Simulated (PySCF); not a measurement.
One of the candidates below gave these computed data.

All candidates are C6H11FN2Si.

| technique | computed result |
| --- | --- |
| Rotational structure | rotational constants A, B, C: 3.105, 0.479, 0.460 GHz [GFN2-xTB] |
| Dipole | 2.57 D [PBE0/pcSseg-1] |
| NMR, other nuclei | isotropic shieldings of nuclei other than C and H, by class: 228 (1 N), 238 (1 N), 436 (1 F), 390 (1 Si) ppm [GIAO PBE0/pcSseg-1] |
| 13C NMR | chemical shifts (computed TMS as zero) by class: 108.1 (1 C), 88.8 (1 C), 86.9 (1 C), 59.0 (1 C), 46.6 (1 C), 5.7 (1 C) ppm [GIAO PBE0/pcSseg-1] |
| 1H NMR | chemical shifts (computed TMS as zero) by class: 5.26 (1 H), 4.70 (1 H), 4.46 (1 H), 3.68 (1 H), 3.53 (1 H), 3.28 (1 H), 2.02 (3 H), 0.19 (1 H), 0.03 (1 H) ppm [GIAO PBE0/pcSseg-1] |

Electronic properties: PySCF, gas phase, density fitting. Levels stand in brackets. Geometry: GFN2-xTB, one conformer, isolated molecule. GFN2-xTB frequencies show an imaginary mode (35i cm⁻¹), so this geometry is no minimum at that level. NMR values are class means; diastereotopic atoms form classes of their own.

Question: Which candidate is it?
A. `CC(C)n1nc(F)cc1[SiH3]`
B. `CN[SiH2][C@H](C)/C(C#N)=C/F`
C. `CC#C[Si@@H]1NC[C@@H](CF)N1`

Answer: C. It is `CC#C[Si@@H]1NC[C@@H](CF)N1`. Numbering: `[CH3:1][C:2]#[C:3][Si@@H:4]1[NH:5][CH2:6][C@@H:7]([CH2:8][F:9])[NH:10]1`. Its formula, C6H11FN2Si, gives 3 degrees of unsaturation: 1 ring and 2 π bonds in the structure found. 6 carbons fall into 6 classes; from least to most shielded: alkyne carbon [C2] (108.1 ppm), alkyne carbon [C3] (88.8 ppm), sp3 C–F carbon [C8] (86.9 ppm), ring sp3 carbon bound to nitrogen [C7] (59.0 ppm), ring sp3 carbon bound to nitrogen [C6] (46.6 ppm), propargylic carbon [C1] (5.7 ppm). Hydrogen classes from least to most shielded: 1 H on an SiH silicon, Si4 (5.26 ppm), 1 H on an sp3 C–F carbon, C8 (4.70 ppm), 1 H on an sp3 C–F carbon, C8 (4.46 ppm), 1 H on an sp3 carbon bound to nitrogen, C7 (3.68 ppm), 1 H on an sp3 carbon bound to nitrogen, C6 (3.53 ppm), 1 H on an sp3 carbon bound to nitrogen, C6 (3.28 ppm), 3 H on a propargylic carbon, C1 (2.02 ppm), 1 H on a silicon-bound nitrogen, N5 (0.19 ppm), 1 H on a silicon-bound nitrogen, N10 (0.03 ppm). The other shieldings belong to: 228 ppm, silicon-bound nitrogen [N10]; 238 ppm, silicon-bound nitrogen [N5]; 436 ppm, alkyl fluorine [F9]; 390 ppm, SiH silicon [Si4]. The optimised geometry has point group C1 and is an asymmetric top.

The others, at the same levels:
- `CC(C)n1nc(F)cc1[SiH3]` fails: it has 5 carbon classes against 6; its computed 13C shifts are 173.9 (1 C), 133.1 (1 C), 104.7 (1 C), 57.5 (1 C), 25.4 (2 C) ppm, 1H shifts are 5.97 (1 H), 4.47 (3 H), 4.02 (1 H), 1.58 (6 H) ppm and rotational constant A is 1.234 GHz (against 3.105 GHz).
- `CN[SiH2][C@H](C)/C(C#N)=C/F` fails: its computed 13C shifts are 167.8 (1 C), 122.3 (1 C), 109.0 (1 C), 32.0 (1 C), 24.0 (1 C), 14.3 (1 C) ppm, 1H shifts are 6.92 (1 H), 4.71 (1 H), 4.51 (1 H), 2.81 (3 H), 1.91 (1 H), 1.12 (3 H), 1.08 (1 H) ppm and rotational constant A is 1.470 GHz (against 3.105 GHz).

Each candidate is one conformer, not necessarily the lowest. Dipoles, sizes and rotational constants follow the conformer. The torsions of the flexible species, by atom-mapped SMILES:
- `[CH3:1][CH:2]([CH3:3])[n:4]1[n:5][c:6]([F:7])[cH:8][c:9]1[SiH3:10]`: C1–C2–N4–N5 -61°
- `[CH3:1][NH:2][SiH2:3][C@H:4]([CH3:5])/[C:6]([C:7]#[N:8])=[CH:9]/[F:10]`: C1–N2–Si3–C4 179°, N2–Si3–C4–C5 -164°, Si3–C4–C6–C7 -77°

The conformers of `CC#C[Si@@H]1NC[C@@H](CF)N1` aren't listed.

Time and hardware: 3 timed runs behind this (PBE0/pcSseg-1 NMR shielding; inputs of 21 atoms) took 32 s to 1.8 min of wall time each, on one thread of various AMD EPYC and Arm Neoverse processors. The hosts were shared, so the times are rough.
